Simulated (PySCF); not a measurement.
Isomers of C7H10N2.

All values: PBE0/pcSseg-1 (PySCF) at GFN2-xTB geometries, gas phase, one conformer each.

Question: Rank by the highest Hirshfeld charge on any atom, lowest value first.
A. `[CH2:1]=[CH:2][CH2:3][n:4]1[n:5][cH:6][cH:7][c:8]1[CH3:9]` with C1–C2–C3–N4 -127°, C2–C3–N4–N5 -103°
B. `[NH2:1][CH2:2][c:3]1[cH:4][cH:5][cH:6][c:7]([NH2:8])[cH:9]1` with H–N1–C2–C3 -58° and 59°, N1–C2–C3–C4 -89°
C. `[CH3:1][CH2:2][C:3]([C:4]#[N:5])([C:6]#[N:7])[CH2:8][CH3:9]` with C1–C2–C3–C4 59°, C2–C3–C8–C9 180°
D. `[CH3:1][c:2]1[nH:3][n:4][cH:5][c:6]1[CH:7]1[CH2:8][CH2:9]1` with C5–C6–C7–C8 86°
E. `[CH3:1][N:2]([NH2:3])[c:4]1[cH:5][cH:6][cH:7][cH:8][cH:9]1` with C1–N2–N3–H 132° and -108°, C1–N2–C4–C5 -13° (1-methyl-1-phenylhydrazine)

Answer: A (+0.058 e), C (+0.101 e), E (+0.114 e), B (+0.129 e), D (+0.155 e).

Question: Rank by the lowest Hirshfeld charge on any atom, lowest value first.
A. `[CH3:1][CH2:2][C@H:3]([CH3:4])[CH:5]([C:6]#[N:7])[C:8]#[N:9]` with C1–C2–C3–C4 -175°, C2–C3–C5–C6 61°
B. `[CH2:1]=[CH:2][C:3]([CH:4]=[CH2:5])=[N:6]/[N:7]=[CH:8]\[CH3:9]` with C1–C2–C3–C4 8°, C2–C3–C4–C5 180°, C3–N6–N7–C8 104°
C. `[CH2:1]=[CH:2][c:3]1[cH:4][cH:5][n:6][n:7]1[CH2:8][CH3:9]` with C1–C2–C3–C4 8°, N6–N7–C8–C9 -98°
D. `[NH2:1][CH2:2][c:3]1[cH:4][cH:5][cH:6][c:7]([NH2:8])[cH:9]1` with H–N1–C2–C3 -58° and 59°, N1–C2–C3–C4 -89°
E. `[CH3:1][c:2]1[nH:3][n:4][cH:5][c:6]1[CH:7]1[CH2:8][CH2:9]1` with C5–C6–C7–C8 86°
F. `[CH2:1]=[CH:2][CH2:3][n:4]1[n:5][cH:6][cH:7][c:8]1[CH3:9]` with C1–C2–C3–N4 -127°, C2–C3–N4–N5 -103°

Answer: D (-0.245 e), A (-0.201 e), E (-0.171 e), F (-0.160 e), C (-0.149 e), B (-0.120 e).

Question: Rank by LUMO energy, highest first.
A. `[CH3:1][CH2:2][C:3]([C:4]#[N:5])([C:6]#[N:7])[CH2:8][CH3:9]` with C1–C2–C3–C4 59°, C2–C3–C8–C9 180°
B. `[NH2:1][CH2:2][c:3]1[cH:4][cH:5][cH:6][c:7]([NH2:8])[cH:9]1` with H–N1–C2–C3 -58° and 59°, N1–C2–C3–C4 -89°
C. `[CH3:1][c:2]1[nH:3][n:4][cH:5][c:6]1[CH:7]1[CH2:8][CH2:9]1` with C5–C6–C7–C8 86°
D. `[CH2:1]=[CH:2][c:3]1[cH:4][cH:5][n:6][n:7]1[CH2:8][CH3:9]` with C1–C2–C3–C4 8°, N6–N7–C8–C9 -98°
E. `[CH3:1][c:2]1[cH:3][cH:4][cH:5][cH:6][c:7]1[NH:8][NH2:9]` with C6–C7–N8–N9 0°
F. `[CH2:1]=[CH:2][C:3]([CH:4]=[CH2:5])=[N:6]/[N:7]=[CH:8]\[CH3:9]` with C1–C2–C3–C4 8°, C2–C3–C4–C5 180°, C3–N6–N7–C8 104°

Answer: C (0.75 eV), E (0.12 eV), B (-0.06 eV), A (-0.28 eV), D (-0.87 eV), F (-1.48 eV).

All values together:

| SMILES | μ (D) | HOMO (eV) | LUMO (eV) | lowest IAO charge (e) | highest IAO charge (e) | lowest Hirshfeld charge (e) | highest Hirshfeld charge (e) |
| --- | --- | --- | --- | --- | --- | --- | --- |
| C=Cc1ccnn1CC | 2.16 | -6.42 | -0.87 | -0.426 (C) | +0.172 (H) | -0.149 (N) | +0.057 (H) |
| C=CC(C=C)=N/N=C\C | 2.02 | -6.08 | -1.48 | -0.458 (C) | +0.161 (H) | -0.120 (C) | +0.052 (H) |
| Cc1ccccc1NN | 0.75 | -5.67 | 0.12 | -0.466 (N) | +0.277 (H) | -0.180 (N) | +0.121 (H) |
| CN(C)c1cccnc1 | 3.89 | -5.77 | -0.37 | -0.306 (C) | +0.156 (H) | -0.167 (N) | +0.053 (H) |
| CCC(C#N)(C#N)CC | 4.42 | -9.63 | -0.28 | -0.428 (C) | +0.154 (H) | -0.200 (N) | +0.101 (C) |
| Cc1[nH]ncc1C1CC1 | 2.83 | -6.39 | 0.75 | -0.434 (C) | +0.295 (H) | -0.171 (N) | +0.155 (H) |
| CCNc1ccccn1 | 1.86 | -5.92 | -0.39 | -0.431 (C) | +0.259 (H) | -0.170 (N) | +0.128 (H) |
| NCc1cccc(N)c1 | 2.55 | -5.92 | -0.06 | -0.567 (N) | +0.266 (H) | -0.245 (N) | +0.129 (H) |
| CN(N)c1ccccc1 | 0.84 | -5.70 | -0.01 | -0.471 (N) | +0.256 (H) | -0.169 (N) | +0.114 (H) |
| CN(C)c1ccccn1 | 2.00 | -5.68 | -0.33 | -0.340 (N) | +0.229 (C) | -0.167 (N) | +0.106 (C) |
| CC[C@H](C)C(C#N)C#N | 4.76 | -9.61 | -0.22 | -0.428 (C) | +0.205 (H) | -0.201 (N) | +0.100 (C) |
| C=CCn1nccc1C | 2.67 | -6.75 | -0.06 | -0.436 (C) | +0.182 (H) | -0.160 (N) | +0.058 (H) |

Conformers: `[CH2:1]=[CH:2][c:3]1[cH:4][cH:5][n:6][n:7]1[CH2:8][CH3:9]` with C1–C2–C3–C4 8°, N6–N7–C8–C9 -98°; `[CH2:1]=[CH:2][C:3]([CH:4]=[CH2:5])=[N:6]/[N:7]=[CH:8]\[CH3:9]` with C1–C2–C3–C4 8°, C2–C3–C4–C5 180°, C3–N6–N7–C8 104°; `[CH3:1][c:2]1[cH:3][cH:4][cH:5][cH:6][c:7]1[NH:8][NH2:9]` with C6–C7–N8–N9 0°; `[CH3:1][CH2:2][C:3]([C:4]#[N:5])([C:6]#[N:7])[CH2:8][CH3:9]` with C1–C2–C3–C4 59°, C2–C3–C8–C9 180°; `[CH3:1][c:2]1[nH:3][n:4][cH:5][c:6]1[CH:7]1[CH2:8][CH2:9]1` with C5–C6–C7–C8 86°; `[CH3:1][CH2:2][NH:3][c:4]1[cH:5][cH:6][cH:7][cH:8][n:9]1` with C1–C2–N3–C4 -85°, C2–N3–C4–C5 167°; `[NH2:1][CH2:2][c:3]1[cH:4][cH:5][cH:6][c:7]([NH2:8])[cH:9]1` with H–N1–C2–C3 -58° and 59°, N1–C2–C3–C4 -89°; `[CH3:1][N:2]([NH2:3])[c:4]1[cH:5][cH:6][cH:7][cH:8][cH:9]1` with C1–N2–N3–H 132° and -108°, C1–N2–C4–C5 -13°; `[CH3:1][CH2:2][C@H:3]([CH3:4])[CH:5]([C:6]#[N:7])[C:8]#[N:9]` with C1–C2–C3–C4 -175°, C2–C3–C5–C6 61°; `[CH2:1]=[CH:2][CH2:3][n:4]1[n:5][cH:6][cH:7][c:8]1[CH3:9]` with C1–C2–C3–N4 -127°, C2–C3–N4–N5 -103°.

Run times: 12 timed runs behind this (PBE0/pcSseg-1 NMR shielding; inputs of 19 atoms) took 28 s to 1.7 min of wall time each (median 39 s), on one thread of Arm Neoverse N1 or Arm Neoverse V1 (where recorded). Some hosts were shared, so the times are rough.
